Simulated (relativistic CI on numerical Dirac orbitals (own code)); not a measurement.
Calculated levels, Th2+

Computed by Dirac-Coulomb-Breit CI, KLI orbitals optimised for each configuration, QED by a radiative potential, valence Slater integrals scaled by 0.7 (own radial code, finite nucleus).

Configuration list (outside the closed core [Rn]): 5f².

The lowest level is 5f² ³H4, with 91 % of that term; Hund's rules for 5f² give ³H with J = 4, in agreement.

```
No.  Configuration  Term  J  E (cm⁻¹)    %  Next component (%)  Landé g  jj configuration (%)
  1            5f²    ³H  4       0.0   91                8 ¹G    0.818          5f5/2^2 (95)
  2            5f²    ³H  5    2653.4  100                        1.033     5f5/2 5f7/2 (100)
  3            5f²    ³F  2    3035.2   93                7 ¹D    0.690          5f5/2^2 (79)
  4            5f²    ¹G  4    4757.8   52               41 ³F    1.089      5f5/2 5f7/2 (95)
  5            5f²    ³F  3    4881.7  100                        1.083     5f5/2 5f7/2 (100)
  6            5f²    ³H  6    5170.6   98                2 ¹I    1.163          5f7/2^2 (74)
  7            5f²    ³F  4    8035.5   58               40 ¹G    1.142         5f7/2^2 (100)
  8            5f²    ¹D  2   10612.7   72               22 ³P    1.088      5f5/2 5f7/2 (62)
  9            5f²    ³P  0   12129.7   96                4 ¹S                   5f5/2^2 (75)
 10            5f²    ¹I  6   12730.4   98                2 ³H    1.003      5f5/2 5f7/2 (74)
 11            5f²    ³P  1   13027.5  100                        1.501     5f5/2 5f7/2 (100)
 12            5f²    ³P  2   14791.6   78               21 ¹D    1.388          5f7/2^2 (80)
 13            5f²    ¹S  0   26877.5   96                4 ³P                   5f7/2^2 (75)
```

Energies count from the lowest computed level. Filled j subshells are mostly left out of the jj labels.

The mean weight of the leading LS term, summed over parents, in these 13 levels is 87 %, and that of the leading jj configuration (from the same eigenvectors) 85 %.

One configuration and one scale for all Slater integrals: terms of lower spin can come out thousands of cm⁻¹ low, and their order can be wrong.

Landé's interval rule says that E(J) − E(J−1) = AJ with one A. For the ground term the intervals give A = 530.7, 419.5 cm⁻¹ for J = 5, 6; the multiplet is regular.

LS names give the leading component of a level, which can be under half, so a name can repeat, a term be missing and a line seem to break the LS rules.

Time and hardware: the calculation behind this took 0.14 s on one thread (processor not recorded).
